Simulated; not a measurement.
Ac3+, 86 electrons, occupied as [Rn] (the NIST ground configuration).

All-electron calculation, Dirac Kohn-Sham, PBE, spin-unpolarised, spherical densities, point nucleus. Program: a radial shooting solver on a logarithmic mesh with Libxc functionals.

Energy parts (eV):
| part | energy |
|---|---|
| total | -701640.52 |
| kinetic | 846331.53 |
| electron-nucleus | -1797430.59 |
| Hartree | 261703.04 |
| exchange-correlation | -12244.51 |

Orbitals (lengths in bohr, moments of r in powers of bohr; <r^-3> diverges for s and p1/2):
orbital  occ.  eigenvalue (eV)      <r^2>      <r>  <r^-3>       <r^4>
1s1/2       2        -106913.1  0.0002867  0.01432       -   2.327e-07
2s1/2       2        -19732.93   0.004250  0.05941       -  0.00003214
2p1/2       2        -19003.33   0.002950  0.04832       -  0.00001858
2p3/2       4        -15751.90   0.004120  0.05815   31330  0.00003335
3s1/2       2        -4935.960    0.02749   0.1545       -    0.001147
3p1/2       2        -4605.750    0.02479   0.1455       -   0.0009798
3p3/2       4        -3863.271    0.03097   0.1632    7660    0.001502
3d3/2       4        -3335.945    0.02335   0.1410    1358   0.0009603
3d5/2       6        -3182.862    0.02500   0.1463    1065    0.001087
4s1/2       2        -1242.654     0.1287   0.3374       -     0.02377
4p1/2       2        -1095.639     0.1290   0.3365       -     0.02447
4p3/2       4        -905.4480     0.1575   0.3724    1980     0.03630
4d3/2       4        -669.9929     0.1587   0.3710   326.2     0.03908
4d5/2       6        -634.7553     0.1680   0.3819   249.2     0.04368
4f5/2       6        -326.2464     0.1665   0.3761   59.82     0.05057
4f7/2       8        -317.3714     0.1714   0.3817   56.21     0.05345
5s1/2       2        -283.4595     0.5711   0.7147       -      0.4593
5p1/2       2        -228.2073     0.6282   0.7479       -      0.5666
5p3/2       4        -185.5442     0.7694   0.8278   442.0      0.8511
5d3/2       4        -105.1926      1.014   0.9443   58.24       1.572
5d5/2       6         -99.0135      1.078   0.9737   43.89       1.781
6s1/2       2         -61.8759      2.823    1.591       -       11.34
6p1/2       2         -46.3674      3.536    1.778       -       18.18
6p3/2       4         -39.3271      4.402    1.984   71.67       28.11

The highest occupied level is 6p3/2 at -39.327 eV. For comparison, the ionisation energy in NIST's Atomic Spectra Database is 45 eV (semi-empirical). In exact Kohn-Sham theory the highest level is minus the ionisation energy, but local and semilocal functionals leave it too shallow, through self-interaction and a potential that decays too fast; potentials with the right tail come closer.

Time and hardware: the calculation behind this took 0.25 s of wall time on one thread (processor not recorded).
